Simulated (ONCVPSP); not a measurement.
**LDA (Perdew-Zunger) ONCV dataset for Pm (Z = 61), scalar-relativistic all-electron reference.**

ONCVPSP 4.0.1 was run on this input:

```
# ATOM AND REFERENCE CONFIGURATION
# atsym  z   nc   nv     iexc    psfile
  Pm 61.00   12    2        3      upf
#
#   n    l    f
    1    0    2.00
    2    0    2.00
    2    1    6.00
    3    0    2.00
    3    1    6.00
    3    2   10.00
    4    0    2.00
    4    1    6.00
    4    2   10.00
    4    3    4.00
    5    0    2.00
    5    1    6.00
    5    2    1.50
    6    0    1.50
#
# PSEUDOPOTENTIAL AND OPTIMIZATION
# lmax
    2
#
#   l,   rc,      ep,       ncon, nbas, qcut
    0    3.80    0.00    3    6    2.00
    1    3.65    0.41    3    8    2.30
    2    2.35    0.00    5    8    4.80
#
# LOCAL POTENTIAL
# lloc, lpopt,  rc(5),   dvloc0
    4    5    1.80    1.00
#
# VANDERBILT-KLEINMAN-BYLANDER PROJECTORs
# l, nproj, debl
    0    1    0.50
    1    2    1.30
    2    1    2.10
#
# MODEL CORE CHARGE
# icmod, fcfact, rcfact
    0    0.00    0.00
#
# LOG DERIVATIVE ANALYSIS
# epsh1, epsh2, depsh
   -2.00    5.00    0.02
#
# OUTPUT GRID
# rlmax, drl
    6.00    0.01
#
# TEST CONFIGURATIONS
# ncnf
    4
# nvcnf
#   n    l    f
    2
    5    2    1.00
    6    0    2.00
#
    2
    5    2    1.00
    6    0    1.00
#
    2
    5    2    1.00
    6    0    0.00
#
    3
    5    2    1.00
    6    0    0.00
    6    1    2.00
#
```

Command:

```bash
oncvpsp.x < Pm.dat > Pm.out
```

The program printed (shortened: citation, most of the input echo, consistency checks and plot data are left out):

```
ONCVPSP  (Optimized Norm-Conservinng Vanderbilt PSeudopotential)
scalar-relativistic version 4.0.1

#   n    l    f        energy (Ha)
    1    0    2.00    -1.6531863E+03
    2    0    2.00    -2.6900748E+02
    2    1    6.00    -2.4036039E+02
    3    0    2.00    -5.8841254E+01
    3    1    6.00    -4.9846184E+01
    3    2   10.00    -3.7485967E+01
    4    0    2.00    -1.1860334E+01
    4    1    6.00    -8.9008061E+00
    4    2   10.00    -4.7179987E+00
    4    3    4.00    -2.5279376E-01
    5    0    2.00    -1.6360493E+00
    5    1    6.00    -9.0634839E-01
    5    2    1.50    -9.1898743E-02
    6    0    1.50    -1.4039788E-01

Reference configufation results
  iterations    30
  all-electron total energy (Ha)   -1.00134044D+04

Begin loop to  construct optimized pseudo wave functions
and semi-local pseudopoentials for all angular momenta

Calculating optimized projector #   1

 for l=   0

    Fraction of norm inside rc  0.440671
    Optimizing pswf for qcut=   1.99 a_B^-1,  ecut=   1.99 Ha
    Residual kinetic energy error=  1.40D-04 Ha

    Energy error per electron        Cutoff
         Ha          eV             Ha
         0.01000     0.27211        0.82
         0.00100     0.02721        1.48
         0.00010     0.00272        2.45
         0.00001     0.00027        6.68

WARNING wellstate: moderately localized bound state found for n= 6 l=  1
WARNING scattering state with energy  0.05000000
WARNING will be used for the first projector

   Wellstate for l =  1  n =  6
     eigenvalue =   0.0500
     asymptotic potential =   0.5500
     half-point radius =  5.7544

   Wellstate for l =  1  n =  8
     eigenvalue =   1.3500
     asymptotic potential =   1.8500
     half-point radius =  6.2209

Calculating optimized projector #   1

 for l=   1

    Fraction of norm inside rc  0.374145
    Optimizing pswf for qcut=   2.30 a_B^-1,  ecut=   2.64 Ha
    Residual kinetic energy error=  6.51D-06 Ha

    Energy error per electron        Cutoff
         Ha          eV             Ha
         0.01000     0.27211        0.94
         0.00100     0.02721        1.48
         0.00010     0.00272        1.94
         0.00001     0.00027        2.84

Calculating optimized projector #   2

 for l=   1

    Fraction of norm inside rc  0.216405
    Optimizing pswf for qcut=   2.30 a_B^-1,  ecut=   2.64 Ha
    Residual kinetic energy error=  2.11D-02 Ha

    Energy error per electron        Cutoff
         Ha          eV             Ha
         0.01000     0.27211        2.86
         0.00100     0.02721        5.34
         0.00010     0.00272       11.81
         0.00001     0.00027       20.88

Calculating optimized projector #   1

 for l=   2

    Fraction of norm inside rc  0.391592
    Optimizing pswf for qcut=   4.80 a_B^-1,  ecut=  11.53 Ha
    Residual kinetic energy error=  8.94D-06 Ha

    Energy error per electron        Cutoff
         Ha          eV             Ha
         0.01000     0.27211        5.11
         0.00100     0.02721        7.15
         0.00010     0.00272        8.89
         0.00001     0.00027       12.06

Construct Vanderbilt / Kleinmman-Bylander projectors

B matrix Hermiticity error, ll=   1
   1   2   -5.3249E-05

  Orthonormal projector coefficients  2.5574E+00  2.8198E-01

Pseudoatom total energy   -1.342158

Diagnostic tests using Vanderbilt-Kleinman-Bylander pseudopotentials
  1 or more projectors used as specified by nproj input data

   l    rcore       rmatch      e in        delta e   norm test  slope test

   0   3.8004596   3.9158498  -0.1403979   0.0000066   1.0000075   1.0002410

   1   3.6664708   3.7777928   0.0500000  -0.0000310   0.9999930   0.9999930
   1   3.6664708   3.7777928   1.3500000  -0.0000805   1.0001820   1.0001820

   2   2.3550366   2.4265406  -0.0918987   0.0000008   1.0000022   1.0000037

 Testing for bound ghosts
   n   l    E NL Schr. Eq   E Basis Diag.   E Cutoff

       0                       -2.491227      5.26  WARNING - GHOST(-)
   1   0       -0.140391       -0.140032      5.26

   2   1       -0.046932       -0.041399     22.35

   3   2       -0.091898       -0.085515     46.38

 Testing for highly-localized positive-energy ghosts
       l    <radius>/rc     E Basis Diag.   E Cutoff

       1        0.755975        0.377700     22.35  WARNING - GHOST(+)

Test configuration 0

   n   l     f        eae           eps        diff
   1   0  2.0000-1653.18629977
   2   0  2.0000 -269.00748094
   2   1  6.0000 -240.36038855
   3   0  2.0000  -58.84125426
   3   1  6.0000  -49.84618429
   3   2 10.0000  -37.48596660
   4   0  2.0000  -11.86033404
   4   1  6.0000   -8.90080606
   4   2 10.0000   -4.71799874
   4   3  4.0000   -0.25279376
   5   0  2.0000   -1.63604932
   5   1  6.0000   -0.90634839
   5   2  1.5000   -0.09189874   -0.09189797    7.73D-07
   6   0  1.5000   -0.14039788   -0.14039128    6.60D-06

    Total energies and differences
      AE_ref= -1.00134044D+04  AE_tst= -1.00134044D+04  dif=  0.00D+00
      PS_ref= -1.34215794D+00  PS_tst= -1.34215794D+00  dif= -4.44D-16
      PSP excitation error=  4.44D-16

Test configuration 1

   n   l     f        eae           eps        diff
   1   0  2.0000-1653.21535033
   2   0  2.0000 -269.03792261
   2   1  6.0000 -240.39077410
   3   0  2.0000  -58.87100190
   3   1  6.0000  -49.87593949
   3   2 10.0000  -37.51589583
   4   0  2.0000  -11.89019960
   4   1  6.0000   -8.93075298
   4   2 10.0000   -4.74813463
   4   3  4.0000   -0.28268002
   5   0  2.0000   -1.66608545
   5   1  6.0000   -0.93445375
   5   2  1.0000   -0.10957381   -0.10796804    1.61D-03
   6   0  2.0000   -0.14986191   -0.15018321   -3.21D-04

    Total energies and differences
      AE_ref= -1.00134044D+04  AE_tst= -1.00134266D+04  dif= -2.22D-02
      PS_ref= -1.34215794D+00  PS_tst= -1.36483028D+00  dif= -2.27D-02
      PSP excitation error=  4.46D-04

Test configuration 2

   n   l     f        eae           eps        diff
   1   0  2.0000-1653.44547729
   2   0  2.0000 -269.26702009
   2   1  6.0000 -240.61993823
   3   0  2.0000  -59.09977392
   3   1  6.0000  -50.10471851
   3   2 10.0000  -37.74466720
   4   0  2.0000  -12.11901566
   4   1  6.0000   -9.15958710
   4   2 10.0000   -4.97696241
   4   3  4.0000   -0.51117765
   5   0  2.0000   -1.89463520
   5   1  6.0000   -1.16221710
   5   2  1.0000   -0.32214591   -0.31912455    3.02D-03
   6   0  1.0000   -0.33661779   -0.33513725    1.48D-03

    Total energies and differences
      AE_ref= -1.00134044D+04  AE_tst= -1.00131853D+04  dif=  2.19D-01
      PS_ref= -1.34215794D+00  PS_tst= -1.12387619D+00  dif=  2.18D-01
      PSP excitation error=  7.93D-04

Test configuration 3

psatom: WARNING lschvkbb convergence error n,l,iter=   1   0  39
ea(ii),et,emin,emax -4.083990E-01 -4.196713E-01 -4.196713E-01 -4.196713E-01
run_config: WARNING for fully non-local PS atom, stg. 1
 WARNING no output for configuration 4

Test configuration 4

psatom: WARNING lschvkbb convergence error n,l,iter=   1   0  39
ea(ii),et,emin,emax -4.083990E-01 -4.196713E-01 -4.196713E-01 -4.196713E-01
run_config: WARNING for fully non-local PS atom, stg. 1
 WARNING no output for configuration 5
```

Note: ghosts flagged at negative energy: s at -67.8 eV; GHOST(+) flagged for p at 10.3 eV. A true bound ghost makes a file unfit for plane-wave use.

The run took about 2.9 s on one core of a shared server CPU.
